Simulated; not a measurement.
## Molecular dynamics of BFH₆N₂

Input:

```yaml
crystal:
  periodic: [false, false, false]
  atoms:
    - { symbol: B, position_ang: [0.02079, 0.191865, 0.111888] }
    - { symbol: "N", position_ang: [0.004088, -0.006249, 1.650581] }
    - { symbol: H, position_ang: [-0.83686, -0.433103, 2.027459] }
    - { symbol: H, position_ang: [0.827181, -0.443528, 2.057405] }
    - { symbol: "N", position_ang: [1.236949, -0.131843, -0.557115] }
    - { symbol: H, position_ang: [2.126947, 0.092025, -0.126563] }
    - { symbol: H, position_ang: [1.277058, 0.027183, -1.555062] }
    - { symbol: H, position_ang: [-1.024148, 0.054976, -0.445156] }
    - { symbol: F, position_ang: [-0.042173, 1.997763, 0.636516] }
    - { symbol: H, position_ang: [-0.020932, 1.249313, 1.543748] }
basis:
  gaussian: { orbitals: "6-31G*" }
hamiltonian:
  xc: b3lyp
  dispersion: d4
md:
  timestep: 0.5
  n_steps: 200
  ensemble: nve
  temperature: 300.0
  initial_velocities: maxwell_boltzmann
  seed: 6837
```

Launched with:

```bash
$ dft run input.yaml --threads 1 --pin off --max-ram 2048MiB --backend cpu --events-out ev --progress --plain --runs-dir out
```

It starts at the highest image of a converged band. Of that band: The profile has 2 maxima (images 2, 5) with wells between them (image 4): this band takes more than one step, which may be the mechanism or a detour left from its start path. A vibrational analysis at the climbing image gives one clearly imaginary mode, 913i cm⁻¹: a first-order saddle point.

Output, in part (step lines, the closing report, with atoms numbered from 0):

```
md step     0: t =     0.00 fs  T =   300.0 K  F+E_penalty+E_count = -6472.52799456 eV  E_kin = 0.310224 eV  conserved = -6472.21777057 eV  (23 SCF iters)
[... lines left out ...]
Total energy: -6472.57590041 eV, -237.8627770705 hartree
Atom 0 at     0.178326    -0.819724     0.121110 Å, force     0.114547     0.467837    -0.222348 eV/Å
Atom 1 at    -0.004167    -0.410487     1.488640 Å, force     0.162328    -0.880151     0.743453 eV/Å
Atom 2 at    -0.729749    -0.968519     1.950261 Å, force     0.368455     0.367153     0.120338 eV/Å
Atom 3 at     0.866898    -0.425947     2.060573 Å, force    -0.964157     0.229125    -0.474565 eV/Å
Atom 4 at     1.283985    -0.406685    -0.619747 Å, force     0.890633     0.182405    -0.907506 eV/Å
Atom 5 at     2.117731     0.129108    -0.332490 Å, force    -0.862160    -0.354916    -0.278231 eV/Å
Atom 6 at     1.179425    -0.565508    -1.624190 Å, force     0.661439     0.187612     0.482535 eV/Å
Atom 7 at    -0.584949    -1.455065    -0.558409 Å, force    -0.431189     0.080255     0.538198 eV/Å
Atom 8 at    -0.162484     3.153898     0.839336 Å, force    -0.276940    -0.735120     0.347014 eV/Å
Atom 9 at    -0.460880     2.327267     1.205140 Å, force     0.337045     0.455801    -0.348888 eV/Å
Dipole moment:     0.204121    -0.491578     0.180359 e Å
```

The steps, from the saved trajectory:

| time (fs) | T (K) | potential energy less start (eV) | conserved less start (meV/atom) |
| --- | --- | --- | --- |
| 0 | 300 | 0.000 | 0.00 |
| 3 | 223 | 0.080 | 0.08 |
| 6 | 137 | 0.170 | 0.10 |
| 9 | 140 | 0.166 | 0.03 |
| 12 | 105 | 0.203 | 0.10 |
| 15 | 117 | 0.190 | 0.09 |
| 18 | 217 | 0.086 | 0.05 |
| 21 | 284 | 0.017 | 0.08 |
| 24 | 301 | -0.001 | 0.07 |
| 27 | 367 | -0.069 | 0.07 |
| 30 | 480 | -0.185 | 0.09 |
| 33 | 565 | -0.274 | 0.04 |
| 36 | 607 | -0.317 | 0.06 |
| 39 | 650 | -0.361 | 0.08 |
| 42 | 652 | -0.364 | 0.02 |
| 45 | 594 | -0.303 | 0.09 |
| 48 | 621 | -0.331 | 0.08 |
| 51 | 672 | -0.384 | 0.00 |
| 54 | 641 | -0.352 | 0.10 |
| 57 | 671 | -0.383 | 0.05 |
| 60 | 656 | -0.368 | 0.00 |
| 63 | 546 | -0.253 | 0.11 |
| 66 | 549 | -0.257 | 0.07 |
| 69 | 607 | -0.318 | 0.00 |
| 72 | 564 | -0.272 | 0.09 |
| 75 | 556 | -0.264 | 0.05 |
| 78 | 563 | -0.272 | 0.02 |
| 81 | 501 | -0.207 | 0.08 |
| 84 | 467 | -0.172 | 0.05 |
| 87 | 477 | -0.183 | 0.05 |
| 90 | 494 | -0.200 | 0.06 |
| 93 | 500 | -0.207 | 0.02 |
| 96 | 453 | -0.158 | 0.07 |
| 99 | 392 | -0.095 | 0.05 |

The run went to its last step. The conserved energy stayed within 0.12 meV per atom of its start (net change 0.091 meV per atom), so the integration is sound. The kinetic energy rose, since the run started high on the potential surface and went downhill. It ends in pieces (BH5N2 + FH), so much of that is their flight and rotation, not heat. A run of 0.1 ps of so small a system gives no equilibrium averages. The orbitals stay closed-shell, which can raise the energy where a bond breaks towards radicals; this wasn't checked here.

Between its relaxed ends the band would form B1–F9, N2–H10 and break B1–N2, F9–H10. These pairs go: B1–F9 1.88 → 4.05 Å, N2–H10 1.26 → 2.79 Å, B1–N2 1.55 → 1.44 Å, F9–H10 1.18 → 0.95 Å. In the last frame they stand as before the step (other bonds may differ from the relaxed reactants and products). It ends as BH5N2 + FH. Pairs count as bonded within 1.25 times the sum of covalent radii (0.12 Å more for H–H).

Last frame:

```xyz
10
Properties=species:S:1:pos:R:3
B 0.178 -0.820 0.121
N -0.004 -0.410 1.489
H -0.730 -0.969 1.950
H 0.867 -0.426 2.061
N 1.284 -0.407 -0.620
H 2.118 0.129 -0.333
H 1.179 -0.566 -1.624
H -0.585 -1.455 -0.558
F -0.163 3.154 0.839
H -0.461 2.327 1.205
```

Time of the run: 7.9 min on 1 thread of Arm Neoverse V1, with other jobs on the host, peak memory 0.13 GiB.
